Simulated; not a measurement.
Two structures of C₃H₁₁NO₂Si, closed shell, reached by relaxing down either side of one saddle point (PBE0-D4/def2-TZVP). Energies are electronic, without zero-point energy. Program: an electronic-structure code. Basis: def2-TZVPP and def2-QZVPP. Cores are frozen in the correlated methods. Extrapolation: Hartree–Fock as exp(−7.88 √X), correlation as X^−2.97. First:

Si1  (0.582, -0.712, 0.316)
N2  (-0.342, 0.286, -0.719)
C3  (-1.740, 0.068, -1.001)
C4  (0.117, 1.604, -1.082)
C5  (0.620, -0.228, 2.110)
H6  (1.025, 0.780, 2.222)
O7  (2.162, -0.656, -0.141)
O8  (-0.095, -2.203, 0.128)
H9  (-2.386, 0.774, -0.457)
H10  (-1.944, 0.199, -2.072)
H11  (-2.029, -0.946, -0.728)
H12  (-0.015, 1.783, -2.158)
H13  (-0.433, 2.395, -0.550)
H14  (1.178, 1.719, -0.853)
H15  (1.249, -0.900, 2.700)
H16  (-0.386, -0.235, 2.535)
H17  (2.337, -0.877, -1.058)
H18  (0.101, -2.849, 0.807)
(Å)

Second:

```xyz
18
angstrom
Si 0.7542 -0.7548 0.4576
N -0.2520 0.7823 -0.2059
C -1.6969 0.5746 -0.0221
C 0.0773 1.1998 -1.5802
C 0.4305 -1.2455 2.0621
H 0.0457 1.5146 0.4356
O 2.1848 0.0174 0.1285
O 0.2337 -1.6913 -0.8070
H -2.2485 1.4913 -0.2417
H -2.0167 -0.2176 -0.6977
H -1.8662 0.2575 1.0073
H -0.1873 0.3873 -2.2548
H -0.4781 2.1011 -1.8517
H 1.1477 1.3817 -1.6461
H 0.9874 -0.8538 2.9058
H -0.3395 -1.9684 2.3067
H 2.9204 -0.3468 0.6243
H 0.3038 -2.6294 -0.6207
```

Task: Which bonds change from the first to the second?

Result: C₃H₁₁NO₂Si (CN(C)[Si](C)(O)O) → CH₄O₂Si ([CH2][Si]([OH])[OH]) + C₂H₇N (CNC) (still joined by a long Si–N bond); bonds formed: N2–H6; bonds broken: C5–H6; bonds weakened to dative contacts: Si1–N2.

Task: Give the saddle point's structure and its height above each. (Judge from chemistry; the value comes from the calculation.)

Result: Computed: 270.6 kJ/mol above the first and 75.3 kJ/mol above the second (CCSD(T) at an estimated basis limit (MP2 extrapolated from triple and quadruple zeta, plus CCSD(T) − MP2 in triple zeta)).
```xyz
18
angstrom
Si 0.7679 -0.8515 0.3744
N -0.3268 0.5596 -0.2016
C -1.7141 0.2275 -0.4849
C 0.2173 1.5885 -1.0719
C 0.4782 -0.3994 2.0592
H -0.1233 0.7011 1.0037
O 2.2496 -0.5005 -0.2348
O 0.1923 -2.1811 -0.4198
H -2.3247 1.1345 -0.5049
H -1.8118 -0.2907 -1.4435
H -2.1006 -0.4283 0.2978
H 0.2739 1.2415 -2.1091
H -0.4127 2.4820 -1.0388
H 1.2234 1.8497 -0.7445
H 1.3130 -0.3205 2.7504
H -0.4119 -0.8060 2.5421
H 2.5619 -1.0919 -0.9208
H -0.0516 -2.9143 0.1468
```

No T1 diagnostic of these runs exceeds 0.012.

Labels in which every atom is bracketed show which atoms are joined, not bond orders.

For scale, one of the runs: CCSD(T)/def2-TZVPP, 382 basis functions, launched by `dft run in.yaml --threads 2 --pin off --events-out ev --progress --plain --max-ram 20480MiB --backend cuda --devices 0, --max-vram 18GiB`. Hardware: 2 CPU threads of an AMD EPYC 7R13 and a share of one NVIDIA H100, shared host. Wall time 15 s; peak host memory 0.88 GiB.
